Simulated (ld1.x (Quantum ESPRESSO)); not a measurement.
LDA (PZ) PAW dataset for Sr, scalar-relativistic all-electron reference.

```json
{
 "Element": "strontium (Sr)",
 "Generator": "ld1.x (Quantum ESPRESSO) 7.5",
 "Type": "PAW",
 "Functional": "LDA (PZ)",
 "Relativity": "scalar-relativistic",
 "Frozen core": "[Ar] 3d10",
 "Valence charge": "10",
 "Reference configuration": "4s2 4p6 4d0 5s2 5p0",
 "Partial waves": "4s (bound): rcut 1.75, rcutus 2.00 bohr; 5s (bound): rcut 1.75, rcutus 2.00 bohr; 4p (bound): rcut 2.65, rcutus 2.80 bohr; 5p (bound, empty): rcut 2.65, rcutus 2.80 bohr; 4d (bound, empty): rcut 2.50, rcutus 3.30 bohr; 4d channel at 0.9 Ry: rcut 2.50, rcutus 3.30 bohr; 4f channel at 0.05 Ry: rcut 1.90, rcutus 2.50 bohr",
 "Local potential": "all-electron potential smoothed inside 1.95 bohr (lloc = -1)",
 "Core correction": "Bessel-smoothed model core inside 1.10 bohr",
 "Augmentation charge": "BESSEL, radius 1.35 bohr"
}
```

All-electron outer shells of the reference configuration (LDA (PZ), scalar-relativistic, ld1.x):

```tsv
shell	level (eV)	outermost node (bohr)	outermost maximum (bohr)
3p	-255.74	0.19	0.43
3d	-128.23	–	0.38
4s	-40.91	0.59	1.19
4p	-22.85	0.61	1.32
5s	-3.64	1.65	3.62
4d	-1.41	0.65	2.14
5p	-1.32	1.96	4.83
```

Does the generator finish with these settings?

Yes, a potential is produced and its reference levels are reproduced.

Is the overlap operator S = 1 + Σ q|β⟩⟨β| positive definite (Bessel basis up to 400 Ry)?

No: its lowest eigenvalue is -10.305, in the d channel, so the generalised eigenproblem breaks down once the basis is large enough.

Test run stopped at test 1 of 9 (negative rho).

The ghost test of this file was not conclusive. Its overlap operator is not positive definite in a basis up to 400 Ry (lowest eigenvalue s -1.14, p -0.72, d -10.30), so the file is unfit for use: the generalised eigenproblem breaks down once the basis is large enough, and its test numbers describe a broken file.

Run time: the run behind this took 1.2 s (wall time) on one thread (processor not recorded).
